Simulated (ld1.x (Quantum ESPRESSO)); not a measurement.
What one change does to a pseudopotential (protactinium, TM)

```json
{
  "Element": "protactinium",
  "Generator": "ld1.x (Quantum ESPRESSO) 7.5",
  "Type": "norm-conserving Troullier–Martins (Kleinman–Bylander form)",
  "Functional": "PBE",
  "Relativity": "scalar-relativistic",
  "Frozen core": "[Rn]",
  "Valence charge": "5",
  "Reference configuration": "5f2 6d2 7s1 7p0",
  "Partial waves": "7s (bound): rc 3.10 bohr; 7p (bound, empty): rc 4.20 bohr; 6d (bound): rc 3.95 bohr; 5f (bound): rc 1.35 bohr",
  "Local potential": "the f channel",
  "Core correction": "Bessel-smoothed model core, default radius (core density twice the valence density)"
}
```

All-electron outer shells of the reference configuration (PBE, scalar-relativistic, ld1.x):

```
shell  level (eV)  outermost node (bohr)  outermost maximum (bohr)
   6s      -44.83                   0.80                      1.39
   6p      -21.64                   0.91                      1.65
   7s       -3.84                   1.80                      3.58
   6d       -1.92                   1.10                      2.49
   5f       -1.58                   0.45                      1.11
   7p       -1.04                   2.28                      5.22
```

Change: functional LDA (PZ).

Cutoffs: the cutoffs (Ry, on a coarse ladder) from which the occupation-weighted sum of valence levels, in a spherical-Bessel basis at the reference potential, stays within 10 and 1 mRy of its value at 400 Ry; they do not see the model core or the augmentation charge, which bear on the density cutoff. Errors are all-electron minus pseudo energies relative to the spin-unpolarised reference configuration.

Task: Predict the effect on cutoff, ghosts and configuration errors.

Result: The potential gets neither clearly harder nor softer (100 Ry and 120 Ry → 100 Ry and 120 Ry); both files keep a bound ghost (d, p, s); the number of tests that count goes from 7 to 9; of the 7 tests that both files solve, the error grows in 0 and shrinks in 2 by more than 15 % and 0.3 meV (median size 93.7 → 89.4 meV).

```csv
quantity,base,changed
"cutoff, loose",100 Ry,100 Ry
"cutoff, tight",120 Ry,120 Ry
bound ghosts,"s, p, d","s, p, d"
"error for 5f2 6d1 7s2 7p0, meV [ΔE -1.86 → -1.89 eV]",-13,-8.9
"error for 5f2 6d1 7s1 7p0, meV [ΔE 4.73 → 4.91 eV]",-19,-18
"error for 5f2 6d1 7s0 7p0, meV [ΔE 16.55 → 17.03 eV]",-94,-89
"error for 5f2 6d2 7s0 7p0, meV [ΔE 6.13 → 6.38 eV]",-15,-12
"error for 5f1 6d0 7s0 7p0, meV [ΔE 65.48 → 66.41 eV]",-2272,-2253
"error for 5f3 6d0 7s2 7p0, meV [ΔE -1.06 → -1.09 eV]",-158,-161
"error for 5f2 6d0 7s0 7p0, meV [ΔE 34.44 → 35.12 eV]",-416,-416
s: phases at 4.57 bohr within 0.05 rad from the reference energy up to (Ry; the scan ends near 5),0.6,0.6
p: phases at 4.57 bohr within 0.05 rad from the reference energy up to (Ry; the scan ends near 5),n/a,n/a
d: phases at 4.57 bohr within 0.05 rad from the reference energy up to (Ry; the scan ends near 5),3.5,3.5
f: phases at 4.57 bohr within 0.05 rad from the reference energy up to (Ry; the scan ends near 5),to the end of the scan,to the end of the scan
```

Base: These tests converged, but a pseudo level misses the all-electron one widely, so the file describes the atom poorly there or has found another state: 5f1 6d0 7s0 7p0: 5f by 3.1 eV (a node warning on the way). Changed file: These tests converged, but a pseudo level misses the all-electron one widely, so the file describes the atom poorly there or has found another state: 5f1 6d0 7s0 7p0: 5f by 3.0 eV (a node warning on the way); 5f2 6d0 7s0 7p0: empty 7p by 3.1 eV. A true bound ghost makes a file unfit for plane-wave use even where its test errors are small: the radial tests pick states by their node count and pass the ghost by.

Timing: of two timed runs behind this, the shorter needed 2.5 s of wall time and the longer 2.8 s, on one thread (processor not recorded).
